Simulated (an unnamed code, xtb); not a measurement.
One start, two levels: SiCl2(CH3)2, start shape: square pyramidal with the centre at the apex.

```xyz
11

Si     0.7999     0.0585     0.8006
C      0.4593     0.8026    -0.9236
H      0.6593     1.8740    -0.9034
H      1.1070     0.3266    -1.6597
H     -0.5829     0.6332    -1.1936
C     -1.0919    -0.1719     0.6975
H     -1.3279    -0.9005    -0.0779
H     -1.4679    -0.5279     1.6566
H     -1.5618     0.7813     0.4549
Cl     0.6200    -1.9928     1.4976
Cl     2.3870    -0.8828    -0.3489
```
Charge 0, spin multiplicity 1.

With GFN2-xTB in xtb 6.7.1 the first stationary point (minimum) lies 109.2 kcal/mol below the start; the intended bonds are there, in a shape that is tetrahedral; point group C2v.

Question: What does PBE0/def2-TZVP, restricted in the unnamed code give from the same start?

Answer: The same connectivity: the first stationary point (minimum) lies 159.7 kcal/mol below the start; the intended bonds are there, in a shape that is tetrahedral; point group C2v.
Bonds (Å): Si1–C2 1.852, Si1–C6 1.852, Si1–Cl10 2.059, Si1–Cl11 2.059, C2–H3 1.093, C2–H4 1.091, C2–H5 1.093, C6–H7 1.093, C6–H8 1.091, C6–H9 1.093; angles (°): C2–Si1–C6 114.5, C2–Si1–Cl10 108.6, C2–Si1–Cl11 108.6, C6–Si1–Cl10 108.6, C6–Si1–Cl11 108.6, Cl10–Si1–Cl11 107.6, Si1–C2–H3 110.3, Si1–C2–H4 110.5, Si1–C2–H5 110.3, H3–C2–H4 108.5, H3–C2–H5 108.7, H4–C2–H5 108.5, Si1–C6–H7 110.3, Si1–C6–H8 110.5 (the first ones only).  Bonds are judged by distance (1.2 times the sum of covalent radii, 1.32 for bridging hydrogen, 1.5 where pieces are held stiffly; atoms across a flat four-ring of two O, N, S or halogen bridges, and doubly bridged s-block atoms, are not joined).
